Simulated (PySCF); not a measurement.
Isomers of C4H10F2SSi.

All values: PBE0/pcSseg-1 (PySCF) at GFN2-xTB geometries, gas phase, one conformer each.

Task: Rank by HOMO–LUMO gap, highest first.
A. `[F:1][CH:2]([F:3])[CH2:4][CH2:5][S:6][CH2:7][SiH3:8]` with F1–C2–C4–C5 -73°, C2–C4–C5–S6 -63°, C4–C5–S6–C7 -69°, C5–S6–C7–Si8 -61°
B. `[CH3:1][CH2:2][S:3][CH2:4][CH2:5][SiH:6]([F:7])[F:8]` with C1–C2–S3–C4 -71°, C2–S3–C4–C5 100°, S3–C4–C5–Si6 -174°, C4–C5–Si6–F7 51°
C. `[CH3:1][C:2]([CH3:3])([CH2:4][SH:5])[SiH:6]([F:7])[F:8]` with C1–C2–C4–S5 57°, C2–C4–S5–H 68°, C1–C2–Si6–F7 -46°

Result: C (7.44 eV), B (7.12 eV), A (6.88 eV).

Task: Rank by the highest Hirshfeld charge on any atom, lowest value first.
A. `[CH3:1][CH2:2][S:3][CH2:4][SiH2:5][CH:6]([F:7])[F:8]` with C1–C2–S3–C4 72°, C2–S3–C4–Si5 173°, S3–C4–Si5–C6 180°, C4–Si5–C6–F7 59°
B. `[CH3:1][CH2:2][S:3][CH2:4][CH2:5][SiH:6]([F:7])[F:8]` with C1–C2–S3–C4 -71°, C2–S3–C4–C5 100°, S3–C4–C5–Si6 -174°, C4–C5–Si6–F7 51°
C. `[CH3:1][C:2]([CH3:3])([CH2:4][SH:5])[SiH:6]([F:7])[F:8]` with C1–C2–C4–S5 57°, C2–C4–S5–H 68°, C1–C2–Si6–F7 -46°
D. `[CH3:1][CH2:2][S:3][SiH2:4][CH2:5][CH:6]([F:7])[F:8]` with C1–C2–S3–Si4 -73°, C2–S3–Si4–C5 -169°, S3–Si4–C5–C6 -169°, Si4–C5–C6–F7 -53°
E. `[CH3:1][S:2][C@@:3]([CH3:4])([SiH3:5])[CH:6]([F:7])[F:8]` with C1–S2–C3–C4 -71°, S2–C3–C6–F7 -72°

Result: E (+0.285 e), D (+0.308 e), A (+0.334 e), C (+0.504 e), B (+0.522 e).

Task: Rank by dipole moment, lowest first.
A. `[CH3:1][CH2:2][S:3][CH2:4][CH2:5][SiH:6]([F:7])[F:8]` with C1–C2–S3–C4 -71°, C2–S3–C4–C5 100°, S3–C4–C5–Si6 -174°, C4–C5–Si6–F7 51°
B. `[CH3:1][SiH2:2][S:3][C@H:4]([CH3:5])[CH:6]([F:7])[F:8]` with C1–Si2–S3–C4 69°, Si2–S3–C4–C5 -142°, S3–C4–C6–F7 -66°
C. `[F:1][CH:2]([F:3])[CH2:4][CH2:5][S:6][CH2:7][SiH3:8]` with F1–C2–C4–C5 -73°, C2–C4–C5–S6 -63°, C4–C5–S6–C7 -69°, C5–S6–C7–Si8 -61°
D. `[CH3:1][SiH2:2][S:3][CH2:4][CH2:5][CH:6]([F:7])[F:8]` with C1–Si2–S3–C4 -178°, Si2–S3–C4–C5 175°, S3–C4–C5–C6 -66°, C4–C5–C6–F7 -65°
E. `[CH3:1][CH2:2][S:3][SiH2:4][CH2:5][CH:6]([F:7])[F:8]` with C1–C2–S3–Si4 -73°, C2–S3–Si4–C5 -169°, S3–Si4–C5–C6 -169°, Si4–C5–C6–F7 -53°
F. `[CH3:1][CH2:2][S:3][CH2:4][SiH2:5][CH:6]([F:7])[F:8]` with C1–C2–S3–C4 72°, C2–S3–C4–Si5 173°, S3–C4–Si5–C6 180°, C4–Si5–C6–F7 59°

Result: F (0.69 D), B (1.97 D), A (2.18 D), E (2.44 D), C (2.72 D), D (3.01 D).

All values together:

```tsv
SMILES	μ (D)	HOMO (eV)	LUMO (eV)	lowest IAO charge (e)	highest IAO charge (e)	lowest Hirshfeld charge (e)	highest Hirshfeld charge (e)
FC(F)CCSC[SiH3]	2.72	-6.62	0.26	-0.628 (C)	+0.598 (Si)	-0.164 (C)	+0.313 (Si)
C[SiH2]SCCC(F)F	3.01	-6.95	0.13	-0.716 (C)	+0.714 (Si)	-0.206 (C)	+0.329 (Si)
CS[C@@](C)([SiH3])C(F)F	2.68	-6.60	0.40	-0.499 (C)	+0.579 (Si)	-0.131 (C)	+0.285 (Si)
CCSC[SiH2]C(F)F	0.69	-6.51	0.28	-0.624 (C)	+0.757 (Si)	-0.164 (C)	+0.334 (Si)
CCSCC[SiH](F)F	2.18	-6.47	0.64	-0.585 (C)	+1.467 (Si)	-0.204 (F)	+0.522 (Si)
CCS[SiH2]CC(F)F	2.44	-7.00	0.13	-0.576 (C)	+0.693 (Si)	-0.175 (C)	+0.308 (Si)
C[SiH2]S[C@H](C)C(F)F	1.97	-7.04	0.47	-0.722 (C)	+0.705 (Si)	-0.212 (C)	+0.328 (Si)
CC(C)(CS)[SiH](F)F	3.14	-6.89	0.54	-0.530 (F)	+1.440 (Si)	-0.198 (F)	+0.504 (Si)
```

Conformers: `[F:1][CH:2]([F:3])[CH2:4][CH2:5][S:6][CH2:7][SiH3:8]` with F1–C2–C4–C5 -73°, C2–C4–C5–S6 -63°, C4–C5–S6–C7 -69°, C5–S6–C7–Si8 -61°; `[CH3:1][SiH2:2][S:3][CH2:4][CH2:5][CH:6]([F:7])[F:8]` with C1–Si2–S3–C4 -178°, Si2–S3–C4–C5 175°, S3–C4–C5–C6 -66°, C4–C5–C6–F7 -65°; `[CH3:1][S:2][C@@:3]([CH3:4])([SiH3:5])[CH:6]([F:7])[F:8]` with C1–S2–C3–C4 -71°, S2–C3–C6–F7 -72°; `[CH3:1][CH2:2][S:3][CH2:4][SiH2:5][CH:6]([F:7])[F:8]` with C1–C2–S3–C4 72°, C2–S3–C4–Si5 173°, S3–C4–Si5–C6 180°, C4–Si5–C6–F7 59°; `[CH3:1][CH2:2][S:3][CH2:4][CH2:5][SiH:6]([F:7])[F:8]` with C1–C2–S3–C4 -71°, C2–S3–C4–C5 100°, S3–C4–C5–Si6 -174°, C4–C5–Si6–F7 51°; `[CH3:1][CH2:2][S:3][SiH2:4][CH2:5][CH:6]([F:7])[F:8]` with C1–C2–S3–Si4 -73°, C2–S3–Si4–C5 -169°, S3–Si4–C5–C6 -169°, Si4–C5–C6–F7 -53°; `[CH3:1][SiH2:2][S:3][C@H:4]([CH3:5])[CH:6]([F:7])[F:8]` with C1–Si2–S3–C4 69°, Si2–S3–C4–C5 -142°, S3–C4–C6–F7 -66°; `[CH3:1][C:2]([CH3:3])([CH2:4][SH:5])[SiH:6]([F:7])[F:8]` with C1–C2–C4–S5 57°, C2–C4–S5–H 68°, C1–C2–Si6–F7 -46°.

Time and hardware: 8 timed runs behind this (PBE0/pcSseg-1 NMR shielding; inputs of 18 atoms) took 34 to 55 s of wall time each (median 46 s), on one thread of various AMD EPYC and Arm Neoverse processors. The hosts were shared with other jobs.
